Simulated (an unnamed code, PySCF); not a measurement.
C2H5FGeO2, singlet, geometry from GFN2-xTB. Base run: CASSCF(6,4)/STO-3G in PySCF.

Here is a job for PySCF.
```python
from pyscf import gto, scf, mcscf
import numpy

mol = gto.Mole()
mol.atom = '''
    C    -2.45267752    0.25831351   -0.96616230
    C    -1.66355795   -0.45729450   -0.18741683
    Ge    0.23242713   -0.04409065    0.06367478
    O     0.68292753    1.39557418   -0.75814331
    O     1.42554846   -1.25125579   -0.31597792
    F     0.53710005    0.22084128    1.79671206
    H    -2.08065450    1.11056970   -1.51019425
    H    -3.49859460    0.01949266   -1.08627660
    H    -2.03936833   -1.30798341    0.36308989
    H     1.62011820    1.58594691   -0.78712497
    H     1.55653550   -1.94535808    0.32694891
'''
mol.basis = 'sto-3g'
mol.verbose = 4
mol.build()

mf = scf.RHF(mol)
mf.kernel()
mc = mcscf.CASSCF(mf, 4, 6)
mc.fix_spin_(ss=0.0)
mc.kernel()
occ = numpy.linalg.eigvalsh(mc.fcisolver.make_rdm1(mc.ci, mc.ncas, mc.nelecas))[::-1]
ss = mc.fcisolver.spin_square(mc.ci, mc.ncas, mc.nelecas)[0]
print('natural occupations', occ.round(4), ' <S^2>', round(ss, 4))
```

Programs used: unnamed code, PySCF; a row that names a program was run with it.

The base run was repeated with changes; each row names its change, and settings that it needs were set with it.

| change | ΔE vs base (mEh) | natural occupations | <S^2> of the state | outcome |
|---|---|---|---|---|
| base | 0.000 | 2.00 2.00 1.89 0.11 | 0.00 | converged |
| active space = 10 electrons, 8 orbitals | … | … | 0.00 | converged |
| active space = 10 electrons, 9 orbitals | … | … | 0.00 | converged |
| orbitals = fixed (CASCI); correction = SC-NEVPT2 | -202.6 | 2.00 2.00 1.92 0.08 | 0.00 | converged |
| code = unnamed | -0.322 | - | - | converged |
| start = MP2 natural orbitals | -0.340 | 2.00 2.00 1.89 0.11 | 0.00 | converged |
| active space = 2 electrons, 4 orbitals | 0.410 | 1.89 0.11 0.00 0.00 | 0.00 | converged |
| conv_tol = 1e-5 | 1.014 | 2.00 2.00 1.89 0.11 | 0.00 | converged |
| code = unnamed; correction = SC-NEVPT2, all electrons | … | - | - | converged |
| active space = 8 electrons, 9 orbitals | - | - | - | not converged |
| fix_spin_ = off | -0.003 | 2.00 2.00 1.89 0.11 | 0.00 | converged |

Some entries are withheld; supply them.


- active space = 10 electrons, 8 orbitals, ΔE vs base (mEh): -39.040
- active space = 10 electrons, 8 orbitals, natural occupations: 2.00 2.00 1.98 1.96 1.89 0.12 0.04 0.02
- active space = 10 electrons, 9 orbitals, ΔE vs base (mEh): -51.499
- active space = 10 electrons, 9 orbitals, natural occupations: 1.99 1.98 1.98 1.96 1.89 0.12 0.04 0.02 0.02
- code = unnamed; correction = SC-NEVPT2, all electrons, ΔE vs base (mEh): -199.4

Active orbitals are taken around the Fermi level unless the row says otherwise; CASSCF can end in different local minima, and two programs can end on different orbitals. State-averaged rows give the lowest state.
